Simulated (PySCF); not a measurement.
H3OSi, SMILES [O][SiH3] (connectivity only; charge and spin as stated), charge -1, multiplicity 1. Heavy atoms are numbered as in [O:1][SiH3:2]. Hydrogens are named by the atom that carries them.

Coordinates come from a B3LYP-D3(BJ)/def2-TZVPD optimisation. The multiplicity is an assumed one; other spin states were not compared. The isomer is the one that the SMILES or the coordinates give; other isomers of the formula were not compared.

Method: PySCF with ωB97X/def2-TZVPD.

Atomic charges (e), one atom of each kind:

```json
[
 {"atom": "O1", "IAO": "-1.09", "meta-Löwdin": "-1.03"},
 {"atom": "Si2 (SiH3)", "IAO": "0.90", "meta-Löwdin": "0.73"},
 {"atom": "H on Si2", "IAO": "-0.27", "meta-Löwdin": "-0.23"}
]
```
